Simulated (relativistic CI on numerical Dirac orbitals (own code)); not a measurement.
# Level scheme of Np2+

Computed by Dirac-Coulomb-Breit CI, orbitals from a KLI potential per configuration, model QED (radiative potential, 1s self-energy scaled to tabulated hydrogen-like ionisation energies), valence Slater integrals scaled by 0.85, P86 correlation estimate, and configurations built on the next ion tied to the tabulated ionisation energy (semi-empirical) (own radial code, finite nucleus).

CI space (outside the closed core [Rn]): 5f⁵, 5f⁴6d, 5f⁴7s, 5f⁴7p, 5f⁴7d, 5f⁴8s, 5f⁴6f, 5f⁴7f, 5f³6d7s, 5f³7s², 5f⁴5g, 5f³7s7p, 5f⁴8p. Levels of other configurations are missing.

The lowest level is 5f⁵ ⁶H°5/2, with 80 % of that term; Hund's rules for 5f⁵ give ⁶H° with J = 5/2, in agreement.

```tsv
No.	Configuration	Term	J	E (eV)	%	Next component (%)
1	5f⁵	⁶H°	5/2	0.0000	80	17 ⁴G°
2	5f⁵	⁶H°	7/2	0.2516	87	10 ⁴G°
3	5f⁴(5I)6d	⁶L	11/2	0.3265	83	15 ⁴K
4	5f⁵	⁶H°	9/2	0.5054	91	5 ⁴G°
5	5f⁴(5I)6d	⁶K	9/2	0.7093	79	17 ⁴I
6	5f⁴(5I)6d	⁶L	13/2	0.7288	90	9 ⁴K
7	5f⁵	⁶F°	3/2	0.7364	78	11 ⁴F°
8	5f⁵	⁶F°	1/2	0.7421	88	11 ⁴D°
9	5f⁵	⁶H°	11/2	0.7470	90	5 ⁴I°
10	5f⁵	⁶F°	5/2	0.7682	65	16 ⁴F°
11	5f⁵	⁶H°	13/2	0.9718	84	11 ⁴I°
12	5f⁵	⁶F°	7/2	0.9907	77	13 ⁴F°
13	5f⁴(5I)6d	⁶K	11/2	1.0679	86	11 ⁴I
14	5f⁴(5I)6d	⁶I	7/2	1.1206	52	24 5f⁴7s ⁶I
15	5f⁴(5I)6d	⁶L	15/2	1.1289	92	4 ⁴K
16	5f⁵	⁶H°	15/2	1.1642	71	21 ⁴I°
17	5f⁵	⁶F°	9/2	1.2491	84	8 ⁴F°
18	5f⁴(5I)6d	⁶G	5/2	1.2541	37	32 ⁴G
19	5f⁴(5I)6d	⁶G	3/2	1.3395	78	18 ⁴F
20	5f⁴(5I)7s	⁶I	7/2	1.3676	50	18 5f⁴6d ⁴H
21	5f⁴(5I)7s	⁶I	9/2	1.3930	40	34 5f⁴6d ⁶I
22	5f⁴(5I)6d	⁶K	13/2	1.3997	82	9 ⁴L
23	5f⁵	⁴G°	5/2	1.4822	31	23 ⁶F°
24	5f⁵	⁶F°	11/2	1.5090	86	12 ⁴G°
25	5f⁴(5I)6d	⁶L	17/2	1.5120	86	8 ⁴M
26	5f⁴(5I)6d	⁶G	7/2	1.5128	37	18 ⁴G
27	5f⁴(5I)6d	⁴H	9/2	1.5483	28	19 ⁶I
28	5f⁴(5I)6d	⁶H	5/2	1.6153	56	20 ⁶G
29	5f⁵	⁴M°	15/2	1.6342	57	19 ²L°
30	5f⁵	⁴F°	3/2	1.6567	82	13 ⁶F°
31	5f⁴(5I)6d	⁶I	9/2	1.6726	32	15 5f⁴7s ⁶I
32	5f⁴(5I)6d	⁶K	15/2	1.7105	71	19 ⁴L
33	5f⁴(5I)6d	⁶I	11/2	1.7212	47	37 5f⁴7s ⁶I
34	5f⁴(5I)6d	⁶H	7/2	1.7450	37	26 ⁴H
35	5f⁴(3H)6d	⁴K	11/2	1.7513	20	18 ⁴I
36	5f⁴(5I)6d	⁴L	13/2	1.8372	69	11 ⁶K
37	5f⁵	⁴I°	9/2	1.8463	79	13 ²H°
38	5f⁵	⁴K°	11/2	1.8673	50	35 ⁴I°
39	5f⁵	⁴L°	13/2	1.8731	40	30 ⁴K°
40	5f⁴(5I)7s	⁴I	9/2	1.8814	40	25 ⁶I
41	5f⁴(5I)6d	⁶L	19/2	1.8856	77	14 ⁴M
42	5f⁵	⁴G°	7/2	1.8913	52	17 ⁴F°
43	5f⁴(5F)6d	⁶H	7/2	1.9062	29	24 ⁴H
44	5f⁴(5I)7s	⁶I	11/2	1.9367	33	29 5f⁴6d ⁶I
45	5f⁴(5I)6d	⁴G	5/2	1.9707	46	25 ⁶G
```

Energies count from the lowest computed level; ° marks odd parity. Percentages are summed over parent terms; the parents shown are those of the largest component, closed shells are left out there.

The mean weight of the leading LS term, summed over parents, in these 45 levels is 63 %, and that of the leading jj configuration (from the same eigenvectors) 41 %, so LS coupling describes them better.

Configurations that consist of the next ion and one excited electron were tied to the tabulated ionisation energy; Rydberg ones are usually within 1,000 to 3,000 cm⁻¹ and the lowest ones within about 6,000 (9,000 in d shells), while levels on excited terms of the next ion carry the error of that term, and the other configurations can be misplaced by 10,000 cm⁻¹ or more. Rates follow the energies as ν³ (E1, M1) or ν⁵ (E2), so rates, branching and lifetimes can be off by large factors. The fine structure of a lone outer electron comes out too small, for d and f at times inverted, and misplaced configurations move strength between like terms.

LS names give the leading component of a level, which can be under half, so a name can repeat, a term be missing and a line seem to break the LS rules.

The calculation behind this took 24 s of wall time on one thread (processor not recorded).
